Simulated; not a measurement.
`COB[SiH2][SiH3]` + `S=CBS` → `[SiH3][SiH2]BC=S` + `COBS`  (redistribution)

Gas-phase electronic energies from the program, PBE0-D4/def2-TZVP geometries. CCSD(T)/CBS adds triple-zeta CCSD(T) − MP2 to the extrapolated MP2 energy (def2 sets, frozen cores). This one scheme is used for every species. One conformer a species, not always the lowest. Close contacts that the SMILES don't draw, and that count in the energies: S···B 2.18 Å in `[SiH3][SiH2]BC=S`.

`COB[SiH2][SiH3]`:

Cartesian coordinates in Å:
```
C -0.243 2.159 1.887
O 0.155 0.900 1.373
B -0.660 0.131 0.638
Si 0.056 -1.608 -0.102
Si 0.701 -1.257 -2.328
H 0.427 2.925 1.492
H -0.151 2.137 2.975
H -1.274 2.389 1.607
H -1.779 0.518 0.401
H 1.235 -2.125 0.650
H -0.997 -2.664 -0.108
H -0.461 -0.792 -3.135
H 1.231 -2.502 -2.949
H 1.759 -0.212 -2.401
```

`S=CBS`:

Cartesian coordinates in Å:
```
S -1.324 -0.644 1.388
C 0.184 -0.290 0.934
B 0.611 0.242 -0.490
S -0.570 0.522 -1.761
H 0.975 -0.431 1.673
H 1.756 0.467 -0.736
H -1.632 0.134 -1.009
```

`[SiH3][SiH2]BC=S`:

Z-matrix (Å, degrees):
```
Si
Si 1 2.340
H 1 1.488 2 109.9
H 1 1.489 2 109.9 3 119.1
H 1 1.489 2 111.9 3 -120.7
B 2 2.016 1 108.3 3 -57.6
H 2 1.493 1 108.4 3 -179.3
H 2 1.492 1 109.2 3 63.6
S 6 2.183 2 111.6 1 -57.8
C 6 1.510 2 119.9 1 -110.9
H 6 1.198 2 120.0 1 77.7
H 10 1.086 6 144.8 2 -86.3
```

`COBS`:

Z-matrix (Å, degrees):
```
C
O 1 1.412
H 1 1.094 2 111.4
H 1 1.092 2 108.9 3 120.7
H 1 1.092 2 108.9 3 -120.7
B 2 1.343 1 121.9 3 -0.2
S 6 1.807 2 117.2 1 -180.0
H 6 1.199 2 121.9 1 0.0
H 7 1.341 6 95.3 2 -180.0
```

```
           species  CCSD(T)/CBS(def2) energy (Eh)
 `COB[SiH2][SiH3]`                     -721.60113
           `S=CBS`                     -860.19563
`[SiH3][SiH2]BC=S`                    -1042.93398
            `COBS`                     -538.86373
```

Question: Work out ΔE.

Answer: ΔE = (-1042.93398) + (-538.86373) − (-721.60113) − (-860.19563) = -0.00095 Eh = -2.5 kJ/mol.

Largest T1 diagnostic among the species: 0.020.

In def2-TZVPP, CCSD(T) changes the Hartree–Fock value by −12.7 kJ/mol (the triples alone add −3.9 kJ/mol) and MP2 changes it by −19.5 kJ/mol. The D4 term adds −3.6 kJ/mol with B3LYP and −2.1 kJ/mol with PBE0; it sums over pairs of atoms, weighted by their polarisabilities, and B3LYP, whose exchange is more repulsive, gets the larger term.

B3LYP here is the variant with VWN-RPA as its local correlation; programs differ in this.

Wall times of runs on species here (7 to 14 atoms): PBE0-D4/def2-TZVPP single point (4 runs), 2.4 to 4.1 s each on 2 to 4 threads; PBE0-D4/def2-TZVP relaxation (4 runs), 20 to 58 s each on 2 to 4 threads; CCSD(T)/def2-TZVPP single point (4 runs), 9.5 s to 16 min each on 2 to 4 threads, plus one NVIDIA H100 GPU for one of the runs; PBE0-D4/def2-TZVP vibrational analysis, 2 min on 2 threads. They ran on AMD EPYC 7R13 or Arm Neoverse V2 (where recorded). Some hosts and some GPUs were shared, so the times are rough. The program was a development build.
